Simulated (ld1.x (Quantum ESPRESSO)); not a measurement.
# How hard is this lanthanum PAW potential?

* Element: lanthanum
* Generator: ld1.x (Quantum ESPRESSO) 7.5
* Type: PAW
* Functional: PBE
* Relativity: scalar-relativistic
* Frozen core: [Kr] 4d10
* Valence charge: 11
* Reference configuration: 4f0 5s2 5p6 5d1 6s1 6p0 (charge +1)
* Partial waves: 5s (bound): rcut 2.00, rcutus 2.64 bohr; 6s (bound): rcut 2.00, rcutus 2.64 bohr; 5p (bound): rcut 2.55, rcutus 3.55 bohr; 6p (bound, empty): rcut 2.55, rcutus 3.55 bohr; 5d (bound): rcut 3.25, rcutus 3.90 bohr; 5d channel at 4.45 Ry: rcut 3.25, rcutus 3.90 bohr; 4f (bound, empty): rcut 1.60, rcutus 2.00 bohr; 4f channel at 2.25 Ry: rcut 1.60, rcutus 2.00 bohr
* Local potential: all-electron potential smoothed inside 3.10 bohr (lloc = -2)
* Core correction: Bessel-smoothed model core inside 1.75 bohr
* Augmentation charge: BESSEL, radius 1.80 bohr

The pseudo-atom Hamiltonian at the reference potential is diagonalised in spherical Bessel functions j_l(qr) that vanish at 20 bohr, with q² up to the cutoff. All-electron valence levels (Ry): 5s -3.2885, 6s -0.6132, 5p -2.0727, 6p -0.3969, 5d -0.6254, 4f -0.7472.

**Question.** How do the lowest levels (Ry) of each channel move with the cutoff, and are there ghosts?

**Answer.**

```
cutoff (Ry)     s #1     s #2     p #1     p #2     d #1     f #1  Σ f·Δε (mRy)
          8  -3.2879  -0.6008  -2.0725  -0.3703  -0.6252  -0.0898          15.0
         10  -3.2881  -0.6086  -2.0726  -0.3921  -0.6253  -0.0899           6.2
         12  -3.2883  -0.6122  -2.0727  -0.3961  -0.6254  -0.0901           1.7
         15  -3.2884  -0.6130  -2.0727  -0.3965  -0.6254  -0.1032           0.5
         18  -3.2885  -0.6131  -2.0727  -0.3968  -0.6254  -0.4456           0.2
         21  -3.2885  -0.6132  -2.0727  -0.3968  -0.6254  -0.6205           0.1
        400  -3.2885  -0.6132  -2.0727  -0.3969  -0.6254  -0.7472           0.0
```

Result: no extra level below or beside the all-electron valence levels (s, p, d, f tested); 10 mRy is reached at 10 Ry and 1 mRy at 15 Ry.

The cutoffs count occupied waves only; the empty 4f level needs 30 Ry at the loose tolerance. Test run stopped at test 2 of 7 (negative rho).

Run time: the run behind this took 1.6 s (wall time) on one thread (processor not recorded).
